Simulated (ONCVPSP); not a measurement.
## Pseudopotential generation for titanium: ONCV, PBE, fully relativistic.

ONCVPSP 4.0.1 input, shortened (lines: element, Z, core and valence counts, functional; n l f; lmax; l rc ep ncon nbas qcut; lloc lpopt rc5 dvloc0; l nproj debl; icmod fcfact rcfact), PBE, fully relativistic:

```
  Ti 22.00    3    4        4      upf
    1    0    2.00
    2    0    2.00
    2    1    6.00
    3    0    2.00
    3    1    6.00
    3    2    3.00
    4    0    1.00
    2
    0    1.55    0.00    4    7    6.50
    1    0.95    0.00    4    7    9.10
    2    1.35    0.00    4    8    6.10
    4    5    0.95    0.00
    0    3    1.30
    1    1    2.90
    2    1    1.70
    0    0.00    0.00
```

Open shells are filled in proportion to 2j + 1.

All-electron outer shells of the reference configuration (PBE, scalar-relativistic, ld1.x):

| shell | level (eV) | outermost node (bohr) | outermost maximum (bohr) |
| --- | --- | --- | --- |
| 2p | -440.56 | – | 0.22 |
| 3s | -59.32 | 0.40 | 0.87 |
| 3p | -35.70 | 0.37 | 0.90 |
| 4s | -3.73 | 1.26 | 3.07 |
| 3d | -1.92 | – | 1.02 |

(1) Estimate the cutoffs (Ha) at which the residual kinetic energy of the hardest occupied pseudo-wave falls to 1 and 0.1 mHa per electron.

(2) Does the potential have ghost states?

(3) Which valence shell sets the plane-wave cutoff?

Answers

(1) 124 Ha and 153 Ha.

(2) No bound ghost flagged; GHOST(+) flagged for s at 570.0 eV.

(3) 3d: 124 Ha for 1 mHa per electron, against 37 Ha for 3p.

Its largest configuration-test error is +6.1 meV (3s2 3p6 3d2 4s2). 1 of 4 tests not solved or not reliable.

Time and hardware: the ONCVPSP run behind this took 4.9 s of wall time on one thread (processor not recorded).
